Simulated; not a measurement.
Np+, configuration [Rn] 5f4 6d1 7s0.5 7d0.5 (fractional occupations, a model configuration).

Calculated with a radial shooting solver on a logarithmic mesh with Libxc functionals: Dirac Kohn-Sham, PBE, spin-unpolarised, spherical densities, finite nucleus; open shells fill j = l - 1/2 first; Fermi nuclear charge, rms radius 5.7436 fm.

Energy parts (hartree):
part                       energy
total                 -28859.7090
kinetic                35496.8034
electron-nucleus      -74591.1869
Hartree                10722.5731
exchange-correlation    -487.8986

Orbitals (lengths in bohr, moments of r in powers of bohr; r(max) is where P^2 peaks; r(90%) holds 90 % of the orbital's charge):
| orbital | occ. | eigenvalue (hartree) | r(max) | <r^2> | r(90%) | <r> |
|---|---|---|---|---|---|---|
| 1s1/2 | 2 | -4363.699 | 0.007972 | 0.0002542 | 0.0249 | 0.01344 |
| 2s1/2 | 2 | -818.6310 | 0.04778 | 0.003737 | 0.0881 | 0.05562 |
| 2p1/2 | 2 | -790.5535 | 0.03397 | 0.002565 | 0.0762 | 0.04494 |
| 2p3/2 | 4 | -642.1374 | 0.04303 | 0.003729 | 0.0899 | 0.05531 |
| 3s1/2 | 2 | -207.6123 | 0.1349 | 0.02417 | 0.214 | 0.1448 |
| 3p1/2 | 2 | -194.6407 | 0.1247 | 0.02167 | 0.206 | 0.1359 |
| 3p3/2 | 4 | -160.3490 | 0.1427 | 0.02778 | 0.232 | 0.1546 |
| 3d3/2 | 4 | -139.5585 | 0.1097 | 0.02081 | 0.207 | 0.1332 |
| 3d5/2 | 6 | -132.6401 | 0.1144 | 0.02244 | 0.214 | 0.1387 |
| 4s1/2 | 2 | -53.46397 | 0.3001 | 0.1119 | 0.451 | 0.3146 |
| 4p1/2 | 2 | -47.56051 | 0.2958 | 0.1113 | 0.453 | 0.3126 |
| 4p3/2 | 4 | -38.57175 | 0.3305 | 0.1386 | 0.505 | 0.3493 |
| 4d3/2 | 4 | -29.10705 | 0.3181 | 0.1377 | 0.512 | 0.3456 |
| 4d5/2 | 6 | -27.45863 | 0.3281 | 0.1463 | 0.527 | 0.3566 |
| 4f5/2 | 6 | -15.01532 | 0.2784 | 0.1392 | 0.534 | 0.3448 |
| 4f7/2 | 8 | -14.58173 | 0.2827 | 0.1434 | 0.542 | 0.3502 |
| 5s1/2 | 2 | -12.16273 | 0.6220 | 0.4781 | 0.923 | 0.6539 |
| 5p1/2 | 2 | -9.84629 | 0.6392 | 0.5181 | 0.966 | 0.6792 |
| 5p3/2 | 4 | -7.69239 | 0.7110 | 0.6453 | 1.08 | 0.7582 |
| 5d3/2 | 4 | -4.28362 | 0.7665 | 0.8147 | 1.23 | 0.8469 |
| 5d5/2 | 6 | -3.96308 | 0.7900 | 0.8695 | 1.27 | 0.8749 |
| 6s1/2 | 2 | -2.09557 | 1.322 | 2.324 | 2.05 | 1.442 |
| 6p1/2 | 2 | -1.42285 | 1.441 | 2.914 | 2.32 | 1.610 |
| 6p3/2 | 4 | -1.07174 | 1.637 | 3.839 | 2.67 | 1.847 |
| 5f5/2 | 4 | -0.44301 | 1.012 | 2.364 | 2.24 | 1.382 |
| 5f7/2 | 0 | -0.40762 | 1.032 | 2.529 | 2.33 | 1.426 |
| 7s1/2 | 0.5 | -0.38300 | 3.232 | 14.88 | 5.24 | 3.644 |
| 6d3/2 | 1 | -0.34923 | 2.227 | 8.912 | 4.22 | 2.771 |
| 6d5/2 | 0 | -0.32538 | 2.330 | 9.815 | 4.43 | 2.907 |
| 7p1/2 | 0 | -0.25583 | 3.899 | 22.75 | 6.56 | 4.492 |
| 7p3/2 | 0 | -0.21809 | 4.480 | 29.80 | 7.51 | 5.147 |
| 7d3/2 | 0.5 | -0.10944 | 7.731 | 76.28 | 11.8 | 8.278 |
| 7d5/2 | 0 | -0.10675 | 7.918 | 79.70 | 12.0 | 8.461 |
| 6f5/2 | 0 | -0.07176 | 8.549 | 101.0 | 13.8 | 9.514 |
| 6f7/2 | 0 | -0.07153 | 8.578 | 101.8 | 13.8 | 9.557 |

The highest occupied level is 7d3/2 at -2.978 eV. The configuration is held as typed, so some empty levels lie below it. The density falls to 0.001 e/bohr^3 at r = 4.44 bohr. The electron density at the nucleus is 6.755e+06 e/bohr^3. Summed over all electrons, <r^2> = 107.7 bohr^2, which gives a Langevin (diamagnetic) susceptibility term of -85.3 x 10^-6 cm^3/mol.

The calculation behind this took 0.31 s (wall time) on one thread (processor not recorded).
